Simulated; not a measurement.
Values are calculated unless marked as measured or tabulated.
Yb, 70 electrons, occupied as [Xe] 4f14 6s2 (the NIST ground configuration). Level of theory: Dirac Kohn-Sham, RPBE, spin-unpolarised, spherical densities, finite nucleus; Fermi nuclear charge, rms radius 5.3108 fm (a radial shooting solver on a logarithmic mesh with Libxc functionals).

Radial electron density D(r) = 4 pi r^2 rho(r):

```
   r/bohr * D(r) (the largest magnitude, 126, reaches the edge; | marks zero)
 0.001622 |     *
 0.001903 |      *
 0.002251 |        *
 0.002642 |          *
   0.0031 |             *
 0.003668 |                *
 0.004304 |                    *
 0.005091 |                        *
 0.005975 |                            *
 0.007011 |                                *
 0.008294 |                                    *
 0.009733 |                                       *
  0.01142 |                                         *
  0.01351 |                                          *
  0.01586 |                                         *
  0.01876 |                                       *
  0.02201 |                                      *
  0.02583 |                                     *
  0.03056 |                                      *
  0.03586 |                                         *
  0.04242 |                                              *
  0.04978 |                                                   *
  0.05841 |                                                      *
   0.0691 |                                                     *
  0.08109 |                                                *
  0.09516 |                                           *
   0.1126 |                                         *
   0.1321 |                                            *
   0.1563 |                                                *
   0.1834 |                                                *
   0.2152 |                                         *
   0.2546 |                              *
   0.2987 |                        *
   0.3506 |                       *
   0.4147 |                           *
   0.4866 |                           *
   0.5757 |                       *
   0.6756 |                *
   0.7928 |           *
   0.9378 |       *
    1.101 |     *
    1.302 |    *
    1.528 |  *
    1.793 | *
    2.121 |*
    2.489 |*
    2.921 *
    3.455 *
    4.054 *
    4.796 *
    5.628 *
    6.605 *
    7.813 *
    9.169 *
    10.76 *
    12.73 *
```

D(r) has 4 maxima, at r = 0.0135, 0.0603, 0.168, 0.456 bohr, and minima at 0.0262, 0.110, 0.324 bohr, inside which lie 2.02, 11.15, 29.77 electrons.

Cost: the calculation behind this took 0.36 s of wall time on one thread (processor not recorded).
